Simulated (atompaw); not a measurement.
# Mo: PAW (atompaw) pseudisation with PBE, scalar-relativistic reference atom.

The input file (atompaw 4.2.0.5):

```
Mo 42
GGA-PBE scalarrelativistic loggrid 1500 logderivrange -7 5 301
5 5 4 0 0 0
5 0 1
5 1 0
4 2 5
0 0 0
c
c
c
v
v
c
c
v
v
c
v
2
2.10 1.55 1.75 1.15
n
n
y
1
n
custom polynom gramschmidtortho sinc
bessel
1.45
2.10
2.00
2.00
2.10
1.50
PWSCFOUT
UPFDX 0.0125d0 UPFXMIN -7.d0 UPFZMESH 42.d0
END
```

Command:

```bash
atompaw < Mo.input > Mo.log
```

Output (summary file):

```
Completed calculations for Mo (AE)

 Exchange-correlation type: GGA, Perdew-Burke-Ernzerhof

 Radial integration grid is logarithmic
 r0 =   2.0453037E-04 h =   8.5902757E-03   n =      1500 rmax =   8.0000000E+01

 Scalar relativistic calculation

 AEatom converged in  34 iterations
   nz     =  42.00
   delta  =       1.449214460970E-16

 All Electron Orbital energies:
  n  l      occupancy      energy
  1  0      2.0000000E+00 -1.4569408E+03
  2  0      2.0000000E+00 -2.0576913E+02
  3  0      2.0000000E+00 -3.5024544E+01
  4  0      2.0000000E+00 -4.7294282E+00
  5  0      1.0000000E+00 -3.0036369E-01
  2  1      6.0000000E+00 -1.8395012E+02
  3  1      6.0000000E+00 -2.7873950E+01
  4  1      6.0000000E+00 -2.8286402E+00
  5  1      0.0000000E+00 -7.6682880E-02
  3  2      1.0000000E+01 -1.6241659E+01
  4  2      5.0000000E+00 -2.7584139E-01

 Total energy
   Total                    :    -8097.23876949953956

 ---
 Completed calculations for Mo (SC)

 Exchange-correlation type: GGA, Perdew-Burke-Ernzerhof

 Radial integration grid is logarithmic
 r0 =   2.0453037E-04 h =   8.5902757E-03   n =      1500 rmax =   8.0000000E+01

 Scalar relativistic calculation

 SCatom converged in   1 iterations
   nz     =  42.00
   delta  =       9.813719323094E-17

 Valence Electron Orbital energies:
  n  l      occupancy      energy
   4  0      2.0000000E+00 -4.7294282E+00
   5  0      1.0000000E+00 -3.0036369E-01
   4  1      6.0000000E+00 -2.8286402E+00
   5  1      0.0000000E+00 -7.6682880E-02
   4  2      5.0000000E+00 -2.7584139E-01

 Total energy
   Total                    :    -8097.23876949882469
   Valence                  :     -363.10916731268321

 PAW parameters:
       lmax =            2
         rc =    2.1132896227255777
        irc =         1077
   rc_shape =    1.5510944778033888
    rc_vloc =    1.7644356134583645
    rc_core =    1.1581763951520421
   Vloc: truncated form - Vps(r)=A.sin(qr)/r for r<rc
   Projector type: polynomial pseudization + Gram-Schmidt ortho.
   Sinc^2 compensation charge shape zeroed at   1.5511E+00

 Number of basis functions     6
 No.   n  nodes  l      Energy         Cp coeff         Occ
  1    4    3    0   -0.4729428E+01  0.1000000E+01  0.2000000E+01
  2    5    4    0   -0.3003637E+00  0.2378841E+01  0.1000000E+01
  3    4    2    1   -0.2828640E+01  0.1000000E+01  0.6000000E+01
  4    5    3    1   -0.7668288E-01 -0.9465607E-01  0.0000000E+00
  5    4    1    2   -0.2758414E+00  0.1000000E+01  0.5000000E+01
  6  999    2    2    0.1000000E+01  0.2942993E+00  0.0000000E+00

 Eigenvalues of overlap operator (in the basis of projectors):
    1        9.66560295E-04
    2        5.19982566E-01
    3        1.70963552E+00
    4        3.66082405E+00
    5        5.33750365E+01
    6        9.28763511E+01

 Orbital leakage outside PAW augmentation regions
   orb  is_core?  %out_of_sphere
   1 0    T           0.00
   2 0    T           0.00
   3 0    T           0.00
   4 0    F           1.59
   5 0    F          89.93
   2 1    T           0.00
   3 1    T           0.00
   4 1    F           4.55
   5 1    F          97.42
   3 2    T           0.00
   4 2    F          35.94

 Summary of PAW energies
   Total valence energy     :   -363.10914650054377
   Smooth energy            :     87.17418440384019
   One center               :   -450.28333090438394
   Smooth kinetic           :     33.73136238931795
   Vloc energy              :     28.90814581499407
   Smooth exch-corr         :    -14.85107056552699
   One-center xc            :   -232.06448300769412
```

The run took about 3.9 s on one core of a shared server CPU.
